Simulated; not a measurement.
Problem. Neutral plutonium, configuration [Rn] 5f6 7s1 7p1 (not the ground configuration). All-electron calculation, Dirac Kohn-Sham, PBE, spin-unpolarised, spherical densities, point nucleus; open shells fill j = l - 1/2 first. Program: a radial shooting solver on a logarithmic mesh with Libxc functionals. Some entries of the table are withheld. Estimate them.

orbital,occ.,eigenvalue (eV),<r^2> (bohr^2)
1s1/2,2,-122103.2,0.0002456
2s1/2,2,-22988.32,0.003608
2p1/2,2,-22174.09,0.002476
2p3/2,4,-17909.00,0.003640
3s1/2,2,-5841.439,0.02336
3p1/2,2,-5472.895,0.02096
3p3/2,4,-4484.475,0.02706
3d3/2,4,-3909.028,0.02024
3d5/2,6,-3711.096,0.02186
4s1/2,2,-1505.889,0.1079
4p1/2,2,-1339.067,0.1074
4p3/2,4,-1078.576,0.1344
4d3/2,4,(1),0.1331
4d5/2,6,(2),0.1415
4f5/2,6,-421.6985,0.1335
4f7/2,8,-409.0812,0.1376
5s1/2,2,-336.0257,0.4579
5p1/2,2,-270.3379,(3)
5p3/2,4,-207.1714,(4)
5d3/2,4,-111.5119,0.7807
5d5/2,6,-102.1415,0.8349
6s1/2,2,-49.5748,2.260
6p1/2,2,-30.7679,2.871
6p3/2,4,-20.9511,3.892
7s1/2,1,-4.5043,18.75
5f5/2,6,(5),(6)
5f7/2,0,(7),(8)
7p1/2,1,-1.8938,33.84
7p3/2,0,-1.3304,46.47

Solution. 
(1) 4d3/2 eigenvalue (eV): -815.4235
(2) 4d5/2 eigenvalue (eV): -767.8896
(3) 5p1/2 <r^2> (bohr^2): 0.4956
(4) 5p3/2 <r^2> (bohr^2): 0.6213
(5) 5f5/2 eigenvalue (eV): -3.1619
(6) 5f5/2 <r^2> (bohr^2): 2.604
(7) 5f7/2 eigenvalue (eV): -2.1656
(8) 5f7/2 <r^2> (bohr^2): 2.951

The run behind this took 0.32 s of wall time on one thread (processor not recorded).
